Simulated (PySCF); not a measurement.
## Sm(OCH3)2: from a saddle point downhill

PySCF 2.14.0, RKS B3LYP, Sm lcecp-0-SVP with ECP52, O def2-SVP, C def2-SVP, H def2-SVP; non-relativistic Hamiltonian with scalar-relativistic core potentials where named; density fitting; no spin-orbit coupling. Relaxed within the symmetry of its start, the geometry (D3h) is

```xyz
11

Sm    0.0000    0.0000    0.0000
O     0.0000    0.0000    2.2311
C     0.0000    0.0000    3.6112
H    -1.0259    0.0000    4.0467
H     0.5129   -0.8884    4.0467
H     0.5129    0.8884    4.0467
O     0.0000    0.0000   -2.2311
C     0.0000    0.0000   -3.6112
H    -1.0259    0.0000   -4.0467
H     0.5129    0.8884   -4.0467
H     0.5129   -0.8884   -4.0467
```

and its lowest harmonic modes are -50, -43, -43, 165, 165, 167 cm⁻¹ (negative: unstable). It was moved along the lowest mode and relaxed again, within the group D3 that the move left.

(1) Where does it end, and how much lower?

(2) How do the contacts change?

(3) Is the end a minimum?

An lcecp potential fixes the number of 4f electrons, so in runs with it no electron can move into or out of that shell.

State: singlet in the valence, with the 4f electrons in the core potential.

Results:

(1) In D3, 0.000 eV lower, after 3 steps:
```xyz
11

Sm    0.0000    0.0000    0.0000
O     0.0000    0.0000    2.2318
C     0.0000    0.0000    3.6119
H    -0.9970    0.2416    4.0476
H     0.2892   -0.9842    4.0476
H     0.7077    0.7426    4.0476
O     0.0000    0.0000   -2.2318
C     0.0000    0.0000   -3.6119
H    -0.9970   -0.2416   -4.0476
H     0.2893    0.9842   -4.0476
H     0.7077   -0.7426   -4.0476
```

(2) 
```json
{"contact": "Sm1–O2 (OCH3)", "saddle (Å)": "2.231", "end (Å)": "2.232"}
{"contact": "Sm1–O7 (OCH3)", "saddle (Å)": "2.231", "end (Å)": "2.232"}
```


(3) Probably not: 3 of the modes stay unstable (below −25 cm⁻¹), though so soft as to be near the noise; lowest modes -43, -42, -42, 166, 166, 169 cm⁻¹.

Cost: 4 timed runs behind this (inputs of 11 atoms) took 17 to 72 s of wall time each, on 2 threads of Arm Neoverse V2. The hosts were shared with other jobs, which can slow a run.
